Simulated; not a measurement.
An input meant for IrH(CO)4 (C₄HIrO₄) (charge 0, singlet; scaled by 1.05).

```yaml
crystal:
  periodic: [false, false, false]
  atoms:
    - {symbol: Ir, position_ang: [-0.000766, 0.000375, 0.145028]}
    - {symbol: H, position_ang: [-0.008302, 0.004371, 1.869435]}
    - {symbol: C, position_ang: [0.007245, -0.002217, -1.934631]}
    - {symbol: O, position_ang: [0.011506, -0.002591, -3.145228]}
    - {symbol: C, position_ang: [2.026538, -0.019779, 0.409052]}
    - {symbol: O, position_ang: [3.220273, -0.032051, 0.636077]}
    - {symbol: C, position_ang: [-0.999199, 1.767014, 0.391882]}
    - {symbol: O, position_ang: [-1.587538, 2.808024, 0.608359]}
    - {symbol: C, position_ang: [-1.031406, -1.746938, 0.399446]}
    - {symbol: O, position_ang: [-1.638352, -2.776197, 0.620581]}
basis:
  gaussian: {orbitals: ANO-RCC-VTZP, final_grid: {core_spheres: 8, valence_spheres: 7, degree: 23}}
total_charge: 1
magnetization: {spin_polarized: true, initial_magnetization: 5}
hamiltonian: {xc: {name: SVWN5}}
scf: {omitted_lower_state_checks: [starts]}
```

```sh
$ dft run in.yaml --threads 4 --pin off --events-out ev --progress --plain --max-ram 8704MiB
```

Shortened log:

```
Functional definition: SVWN5
2612 factors; their error is unknown
mean field evaluation 1: about -497165.2982 eV, gradient 8.5e1 eV
mean field evaluation 2: about -496668.6558 eV, gradient 3.5e2 eV
mean field evaluation 4: about -497018.8082 eV, gradient 1.6e2 eV
mean field evaluation 8: about -497171.5057 eV, gradient 6.0e1 eV
mean field evaluation 16: about -497188.1528 eV, gradient 2.5e0 eV
mean field evaluation 32: about -497188.3106 eV, gradient 1.5e-5 eV
mean field -497188.31060383 eV, -18271.3334083497 hartree, gradient 2.9e-6 eV, S^2 8.754559; 0 other end points of the search recorded, 0 dependent functions left out
reference -497188.31069012 eV, -18271.3334115207 hartree; 69, 64 occupied and 269, 274 virtual orbitals, 2612 factors
Total energy: -497188.31069012 eV, -18271.3334115207 hartree
Relativity: scalar
Checks for a lower state left out: starts
```

In this input the spin is set far too high (5 unpaired electrons typed, 0 in the singlet as meant). The run converged. The result belongs to that input, not to the species as meant.

DK, ANO-RCC and x2c sets are all-electron and run with scalar relativity unless a key says otherwise.

The calculation behind this (10 atoms in its input) took 58 s of wall time on 4 threads of Intel Xeon Platinum 8259CL. The host was shared with other jobs. The program was a development build.
